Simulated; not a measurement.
Question: The mean radii <r> (bohr) of the occupied orbitals of an atom or ion are listed with their occupations. Method: non-relativistic Kohn-Sham, LDA (Slater exchange, Perdew-Wang correlation), spin-unpolarised, spherical densities, point nucleus; computed with a radial shooting solver on a logarithmic mesh with Libxc functionals.

orbital  occ.      <r>
1s          2  0.01592
2s          2  0.06644
2p          6  0.05599
3s          2   0.1620
3p          6   0.1532
3d         10   0.1322
4s          2   0.3108
4p          5   0.3052

Name the element and its charge.

Answer: Z = 95, americium, charge +60: Am60+ in [Ar] 3d10 4s2 4p5. The 1s radius gives Z: for a bare nucleus <r> = 1.5/Z, 0.01579 bohr for Z = 95, and screening makes it slightly larger (0.01592 here). The occupations add up to 35, and the charge is Z minus that.

Cost: the run behind this took 0.06 s on one thread (processor not recorded).
